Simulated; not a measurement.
Reactions of CH₄ClGaSe (`Cl[CH2][GaH][SeH]`).

Program: an electronic-structure code. Geometries: PBE0-D4/def2-TZVP. ΔE: electronic, gas phase. CCSD(T)/CBS adds triple-zeta CCSD(T) − MP2 to the extrapolated MP2 energy (def2 sets, frozen cores). This one scheme is used for every species, atoms too. Open shells (•) are unrestricted, without spin–orbit coupling. Spin–orbit coupling would lower the free atoms: a little for C, Cl; clearly for Ga, Se. def2 core potentials past Kr. Bonds to Ga, Se, Te are less sure, by a few kJ/mol each and by 10 to 20 or more in all where they break to atoms, as the def2 sets lack core-valence functions. Scalar relativity is left out up to krypton. Each species was taken in one conformer, which may not be the lowest.

Q: Order these by ΔE at CCSD(T)/CBS, lowest first. (An estimate is asked.)
A. `Cl[CH2][GaH][SeH]` + H₂O → `[OH][GaH][SeH]` + `CCl`
B. `Cl[CH2][GaH][SeH]` + CH₄ → `C[CH2][GaH][SeH]` + HCl
C. `Cl[CH2][GaH][SeH]` + H–F → `[F][GaH][SeH]` + `CCl`
D. `Cl[CH2][GaH][SeH]` → C• + Cl• + Ga• + 4 H• + Se•
E. `Cl[CH2][GaH][SeH]` + NH₃ → `[NH2][GaH][SeH]` + `CCl`
F. `Cl[CH2][GaH][SeH]` + `[SiH3][TeH]` → `ClC[SiH2][TeH]` + `[GaH2][SeH]`
G. `Cl[CH2][GaH][SeH]` + H₂ → `[GaH2][SeH]` + `CCl`

A: C (-97.0 kJ/mol), A (-70.3 kJ/mol), E (-56.6 kJ/mol), G (-29.6 kJ/mol), B (-18.6 kJ/mol), F (-8.7 kJ/mol), D (+2341.1 kJ/mol).

Largest T1 diagnostic: 0.013, for Ga•.

Wall times of runs on species here (2 to 11 atoms): PBE0-D4/def2-TZVP relaxation (15 runs), 0.15 to 36 s each on 2 to 4 threads; PBE0-D4/def2-TZVP vibrational analysis (12 runs), 0.15 s to 1.9 min each on 2 threads. They ran on various AMD EPYC, Arm Neoverse and Intel Xeon processors (where recorded). Some hosts were shared, so the times are rough. The program was a development build.
